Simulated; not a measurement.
## MP2, SCS-MP2 and SOS-MP2 from spin components

System: C$_{6}$H$_{10}$, singlet, geometry from GFN2-xTB. Level: the program with MP2/def2-SV(P). Sums are taken with unrounded values, so a last digit can differ.

The input:
Input:
```yaml
crystal:
  periodic: [false, false, false]
  atoms:
    - {symbol: C, position_ang: [2.30620095, 0.65074062, -0.02153813]}
    - {symbol: C, position_ang: [1.07048549, 0.19793353, -0.04162539]}
    - {symbol: C, position_ang: [-0.00058040, 0.14583882, -1.09705712]}
    - {symbol: C, position_ang: [-0.90500042, -0.61024687, -0.09934308]}
    - {symbol: C, position_ang: [-2.22254070, 0.06623429, 0.23136630]}
    - {symbol: C, position_ang: [0.19643935, -0.48378511, 0.97579054]}
    - {symbol: H, position_ang: [2.92069515, 0.57989758, 0.86061619]}
    - {symbol: H, position_ang: [2.75462994, 1.11059884, -0.88655832]}
    - {symbol: H, position_ang: [0.26956173, -0.40327760, -1.99842076]}
    - {symbol: H, position_ang: [-0.38188676, 1.12419954, -1.38933687]}
    - {symbol: H, position_ang: [-1.08606244, -1.64502482, -0.39644556]}
    - {symbol: H, position_ang: [-2.72215589, -0.45138236, 1.04818791]}
    - {symbol: H, position_ang: [-2.05479662, 1.09948368, 0.52927032]}
    - {symbol: H, position_ang: [-2.88209002, 0.05972556, -0.63448139]}
    - {symbol: H, position_ang: [-0.07686489, 0.14942889, 1.81980269]}
    - {symbol: H, position_ang: [0.58894420, -1.42394105, 1.36180707]}
basis:
  gaussian:
    orbitals: def2-SV_P_.json
magnetization: {spin_polarized: false}
correlation: {method: mp2}
```
The basis file holds def2-SV(P) in the JSON format of the Basis Set Exchange.

It gave an SCF energy of -232.783405 Eh, a same-spin correlation energy of -0.185392 Eh and an opposite-spin one of -0.569332 Eh.

**Question.** Work out the MP2, SCS-MP2 (6/5 and 1/3) and SOS-MP2 (1.3 and 0) correlation and total energies.

**Answer.** MP2: -0.569332 + (-0.185392) = -0.754724 Eh, total -233.538129 Eh, as the program printed. SCS-MP2: 1.2 × (-0.569332) + (-0.185392)/3 = -0.744996 Eh, total -233.528401 Eh. SOS-MP2: 1.3 × (-0.569332) = -0.740132 Eh, total -233.523537 Eh. Opposite spins carry 75 % of the MP2 correlation; same-spin pairs are already kept apart by exchange.
